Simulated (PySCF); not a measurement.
PaH at UHF-CCSD

Computed with UHF-CCSD; Pa ANO-RCC-VDZP, H ANO-RCC-VDZP; spin-free X2C with a Gaussian nucleus (PySCF 2.14).

| Quantity | Value |
| --- | --- |
| state | triplet, about 2.0 electrons in the 5f shell (Mulliken), real f orbitals that mix terms |
| bond length | 2.040 Å |
| harmonic wavenumber | 1508 cm⁻¹ |
| force constant | 1.35 mdyn/Å |
| rotational constant Be | 4.038 cm⁻¹ |
| anharmonicity ωexe | 17.1 cm⁻¹ |
| vibration–rotation constant αe | 0.0733 cm⁻¹ |
| well depth De to Pa (5f2 6d1 7s2) + H | 291 kJ/mol |
| dissociation energy D0 | 282 kJ/mol |

Correlated steps freeze 34 core orbitals. Correlated levels converge slowly with the basis: in double zeta they bind strong bonds too weakly, by up to about 1 eV, and carry superposition errors of some tenths. These are scalar-relativistic numbers at best; spin–orbit coupling would shift them, the dissociation energy most. With d or f electrons several states lie close, and the lowest PBE0 determinant need not be the measured ground state.
